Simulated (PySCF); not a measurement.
Geometry (Å), atoms numbered from 1 in this order:
```xyz
20

Al    0.9512    0.0791   -2.3072
N     1.0326   -0.0408   -0.3147
C    -0.2031   -0.0199    0.5344
C     0.2155   -0.0538    2.0014
C    -0.9648    1.2631    0.2214
C    -1.0302   -1.2504    0.1795
H     1.5675   -0.8900   -0.1090
H     1.6482    0.7268   -0.0287
H     0.7906   -0.9647    2.2336
H    -0.6704   -0.0443    2.6526
H     0.8317    0.8213    2.2639
H    -0.3564    2.1526    0.4490
H    -1.2425    1.3187   -0.8399
H    -1.8773    1.3113    0.8321
H    -1.2806   -1.2646   -0.8900
H    -0.4793   -2.1771    0.4081
H    -1.9582   -1.2583    0.7681
F     2.5848   -0.1224   -2.5978
F     0.3429    1.6125   -2.5810
F    -0.0395   -1.1851   -2.7762
```

Geometry: PBE0-D3(BJ)/def2-SVP; GIAO shifts from PySCF, gas phase, non-relativistic, averaged over equivalent atoms.

At PBE0/pcSseg-1 (pcSseg-2 on Al) (234 basis functions):
```tsv
atoms	δ (ppm)
Al1	67.8
N2	82.8
C3	51.0
C4/C5/C6	31.4
H7/H8	1.85
H9/H10/H11/H12/H13/H14/H15/H16/H17	1.43
F18/F19/F20	-186.4
```

δ = σ(ref) − σ, references computed at the same level: 27Al (σref 576.18) vs [Al(H2O)6]3+; 15N (σref 265.67) vs NH3; 13C (σref 184.41) and 1H (σref 31.27) against TMS; 19F (σref 177.25) vs CFCl3.

Question: Estimate the result of repeating the calculation with PBE/pcSseg-1 (pcSseg-2 on Al).

Answer: 
```tsv
atoms	δ at PBE/pcSseg-1 (pcSseg-2 on Al)	change
Al1	67.8	+0.0
N2	91.5	+8.7
C3	53.7	+2.7
C4/C5/C6	32.1	+0.7
H7/H8	1.84	-0.01
H9/H10/H11/H12/H13/H14/H15/H16/H17	1.45	+0.02
F18/F19/F20	-204.9	-18.5
```

δ = σ(ref) − σ, references computed at the same level: 27Al (560.82 ppm) against [Al(H2O)6]3+; NH3 for 15N (265.06 ppm); 13C (180.03 ppm) and 1H (31.20 ppm) vs TMS; CFCl3 for 19F (144.73 ppm).

The largest change is at F18/F19/F20 (fluorine bonded to Al). Cost: 234 basis functions.

The averaged H atoms aren't alike in the static structure (σ from 29 to 30 ppm); the average presumes fast exchange among these sites. Unscaled 19F shifts against computed CFCl3 carry errors that often reach 10 to 50 ppm. Experimental scales use liquid or dissolved standards, which lie at an offset from isolated NH3 (liquid NH3: subtract about 20 ppm).

Wall times with 20 atoms in the input: PBE/pcSseg-1 Al:pcSseg-2 NMR shielding, 33 s; PBE0/pcSseg-1 Al:pcSseg-2 NMR shielding, 39 s. They ran on 2 threads of AMD EPYC 7B13. This isn't a like-for-like benchmark. The hosts were shared with other jobs.
